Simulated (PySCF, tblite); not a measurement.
Compound: C4H10NPSi.
Geometry (GFN2-xTB, Å), atoms numbered from 1 in this order:
```xyz
17
C4H10NPSi angstrom
C     -2.4788    0.2964    0.5930
C     -1.7681   -0.8159    0.4602
C     -0.4058   -0.8944   -0.0371
C      0.1543   -2.0871   -0.2443
Si     0.5729    0.6872   -0.3930
N      0.7680    1.4984    1.1188
P      2.5935    0.1191   -1.2025
H     -2.0838    1.2609    0.3244
H     -3.4903    0.2807    0.9621
H     -2.2189   -1.7649    0.7288
H      1.1603   -2.1776   -0.6254
H     -0.3673   -3.0137   -0.0534
H     -0.0732    1.4745   -1.4660
H      1.4410    2.2424    1.2092
H     -0.0349    1.6739    1.7015
H      3.1411   -0.1776    0.0299
H      3.0830    1.4097   -1.1676
```

Level of theory: CAM-B3LYP/def2-SVPD in PySCF (dipole) on a GFN2-xTB geometry, gas phase.

Masses are those of the commonest isotopes; rigid-rotor values at the optimised geometry. The values belong to one conformer with, in the numbering `[CH2:1]=[CH:2][C:3](=[CH2:4])[Si@@H:5]([NH2:6])[PH2:7]`, C1–C2–C3–C4 -174°, C2–C3–Si5–N6 64°, C3–Si5–N6–H 165° and -51°, C3–Si5–P7–H -80° and -172°.

(1) What are A, B and C (MHz)?

(2) Classify the top.

(3) What does the inertial defect say?

(4) Give the other two planar moments, Paa and Pbb, and the rms extents of the mass along the axes.

(5) List the rotational levels J(Ka,Kc) to J = 3 (MHz).

(6) Predict some low-J microwave lines.

(7) Estimate the classical rotational partition function at 100 K, 298.15 K and 500 K.

Results:

(1) Ia = 178.11, Ib = 438.33, Ic = 562.12 u·Å²; 505379 MHz·u·Å²/I gives A = 2837, B = 1153, C = 899.1 MHz.

(2) An asymmetric top: κ = (2 × 1153 − 2837 − 899.1)/(2837 − 899.1) = -0.74.

(3) Not planar: Δ = Ic − Ia − Ib = -54.32 u·Å². For a rigid frame Δ = −2 Σ m c², so Σ m c² = 27.16 u·Å² lies off the ab plane: 8.37 from hydrogen and 18.79 from heavier atoms. The atom farthest from that plane is 1.75 Å away.

(4) Paa = Σ m a² = (Ib + Ic − Ia)/2 = 411.17 and Pbb = Σ m b² = (Ia + Ic − Ib)/2 = 150.95 u·Å². With the mass M = 131.03 u, the rms extents √(P/M) along a, b and c are 1.77, 1.07, 0.46 Å.

(5) Above 0(0,0):
J = 1: 1(0,1) 2052, 1(1,1) 3737, 1(1,0) 3990
J = 2: 2(0,2) 6129, 2(1,2) 7587, 2(1,1) 8348, 2(2,1) 13402, 2(2,0) 13428
J = 3: 3(0,3) 12181, 3(1,3) 13346, 3(1,2) 14868, 3(2,2) 19558, 3(2,1) 19689, 3(3,1) 28631, 3(3,0) 28633
The levels of one J sum to (2J + 1)J(J + 1)(A + B + C)/3.

(6) The dipole components are |μa| = 0.96 D, |μb| = 1.26 D, |μc| = 0.53 D. The squared components, which scale the intensities, stand as 0.59 : 1.00 : 0.18 (a : b : c). Some lines, for components of 0.1 D or more:

| type | branch | J(Ka,Kc) | MHz | lower level (cm⁻¹) |
| --- | --- | --- | --- | --- |
| a | Q | 4(2,2) ← 4(2,3) | 381 | 0.925 |
| c | Q | 2(1,2) ← 2(0,2) | 1457 | 0.204 |
| c | Q | 1(1,1) ← 1(0,1) | 1684 | 0.068 |
| b | R | 2(0,2) ← 1(1,1) | 2393 | 0.125 |
| c | Q | 5(2,4) ← 5(1,4) | 3662 | 1.144 |
| b | R | 1(1,1) ← 0(0,0) | 3737 | 0.000 |
| a | R | 2(1,2) ← 1(1,1) | 3850 | 0.125 |
| b | R | 4(1,3) ← 3(2,2) | 3967 | 0.652 |
| a | R | 2(1,1) ← 1(1,0) | 4358 | 0.133 |
| b | Q | 4(2,2) ← 4(1,3) | 4601 | 0.785 |
| b | Q | 5(4,2) ← 5(3,3) | 12621 | 1.575 |
| b | R | 4(2,3) ← 3(1,2) | 12878 | 0.496 |
| b | R | 3(3,1) ← 2(2,0) | 15203 | 0.448 |
| c | R | 3(3,1) ← 2(2,1) | 15229 | 0.447 |
| b | Q | 5(5,1) ← 5(4,2) | 16248 | 1.996 |
| b | R | 4(3,1) ← 3(2,2) | 17342 | 0.652 |
| b | R | 4(4,1) ← 3(3,0) | 20891 | 0.955 |
| b | R | 5(4,2) ← 4(3,1) | 22944 | 1.231 |
| b | R | 5(5,0) ← 4(4,1) | 26567 | 1.652 |

(7) Point group C1, symmetry number σ = 1; q = (√π/σ)·√((kT/h)³/(ABC)), k/h = 20836.6 MHz/K: 98300 at 100 K, 506000 at 298.15 K, 1100000 at 500 K.

Its GFN2-xTB frequencies are all real (lowest 47 cm⁻¹). These are rigid-rotor constants of the computed structure; measured ground-state constants (B0) also hold zero-point vibration. A rigid rotor knows nothing of inversion at nitrogen, which can split or shift real lines. Quadrupole hyperfine structure (14N) is left out.

On one thread of an Arm Neoverse N1, no GPU, shared host with 64 logical CPUs at a one-minute load of 60, this took 99 s and 0.98 GiB of memory at its peak. This is the CAM-B3LYP/def2-SVPD job that gave the dipole, with the excitations it also computed.
